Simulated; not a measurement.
Neutral potassium, 19 electrons, occupied as [Ne] 3s2 3p5 4s1 4p1 (not the ground configuration). Method: scalar-relativistic Kohn-Sham, BP86, spin-polarised, spherical densities, point nucleus; open shells are filled with parallel spins first; computed with a radial shooting solver on a logarithmic mesh with Libxc functionals.

X-ray form factor f0, the Fourier transform of the density (f0(0) = 19):

sin(theta)/lambda (1/angstrom),f0 (electrons)
0.05,17.996
0.1,16.212
0.15,14.705
0.2,13.387
0.25,12.133
0.3,10.973
0.4,9.132
0.5,7.930
0.6,7.130
0.8,5.940
1,4.841
1.25,3.624
1.5,2.721
2,1.751

Timing: the run behind this took 0.16 s on one thread of Arm Neoverse V2. The host was shared with other jobs.
